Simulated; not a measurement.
Results of a calculation; reference values are marked as such.
Species: the mendelevium ion Md+. Configuration: [Rn] 5f13 7s1.

Level of theory: Dirac Kohn-Sham, PBE, spin-unpolarised, spherical densities, finite nucleus; open shells fill j = l - 1/2 first; Fermi nuclear charge, rms radius 5.89 fm (estimated from 0.836 A^(1/3) + 0.57 fm) (a radial shooting solver on a logarithmic mesh with Libxc functionals).

Energy parts (Ry):
total: -71621.8520
kinetic: 92846.1180
electron-nucleus: -189645.4226
Hartree: 26321.1691
exchange-correlation: -1143.7166

Orbitals (lengths in bohr, moments of r in powers of bohr; <r^-3> diverges for s and p1/2; r(90%) holds 90 % of the orbital's charge):
orbital,occ.,eigenvalue (Ry),<r^-3>,r(90%),small-component weight
1s1/2,2,-10713.94,-,0.0221,1.59e-01
2s1/2,2,-2076.077,-,0.0777,3.82e-02
2p1/2,2,-2011.905,-,0.0666,3.85e-02
2p3/2,4,-1559.279,49880,0.0819,3.11e-02
3s1/2,2,-539.3424,-,0.189,1.33e-02
3p1/2,2,-509.1891,-,0.181,1.33e-02
3p3/2,4,-402.3809,12900,0.209,1.11e-02
3d3/2,4,-354.9205,2318,0.186,1.10e-02
3d5/2,6,-334.5602,1678,0.194,1.05e-02
4s1/2,2,-144.7410,-,0.393,5.00e-03
4p1/2,2,-130.5957,-,0.393,4.91e-03
4p3/2,4,-101.4726,3585,0.448,4.07e-03
4d3/2,4,-79.15683,616.8,0.449,3.85e-03
4d5/2,6,-74.01632,433.0,0.464,3.66e-03
4f5/2,6,-44.60880,112.9,0.456,3.31e-03
4f7/2,8,-43.17233,104.2,0.463,3.23e-03
5s1/2,2,-33.64579,-,0.785,1.75e-03
5p1/2,2,-27.75016,-,0.814,1.65e-03
5p3/2,4,-20.14890,928.8,0.930,1.32e-03
5d3/2,4,-11.52223,137.4,1.04,1.10e-03
5d5/2,6,-10.40268,94.40,1.08,1.03e-03
5f5/2,6,-0.97823,13.11,1.72,5.52e-04
5f7/2,7,-0.82087,11.57,1.81,5.18e-04
6s1/2,2,-5.01323,-,1.76,4.18e-04
6p1/2,2,-3.25960,-,1.99,3.33e-04
6p3/2,4,-2.11834,126.2,2.44,2.22e-04
6d3/2,0,-0.47964,5.955,4.67,6.78e-05
6d5/2,0,-0.43468,3.594,5.05,5.64e-05
7s1/2,1,-0.71067,-,5.05,4.77e-05
7p1/2,0,-0.44539,-,6.40,2.88e-05
7p3/2,0,-0.36076,10.21,7.44,2.18e-05

The highest occupied level is 7s1/2 at -9.669 eV. The density falls to 0.001 e/bohr^3 at r = 4.33 bohr. The electron density at the nucleus is 1.328e+07 e/bohr^3. For comparison, the ionisation energy in NIST's Atomic Spectra Database is 12.4 eV (semi-empirical). In exact Kohn-Sham theory the highest level is minus the ionisation energy, but local and semilocal functionals leave it too shallow, through self-interaction and a potential that decays too fast; potentials with the right tail come closer. Summed over all electrons, <r^2> = 66.23 bohr^2, which gives a Langevin (diamagnetic) susceptibility term of -52.5 x 10^-6 cm^3/mol.

Beside tabulated values, note that spin-unpolarised runs miss the spin-polarisation part of the exchange energy of open shells.

The run behind this took 0.22 s of wall time on one thread (processor not recorded).
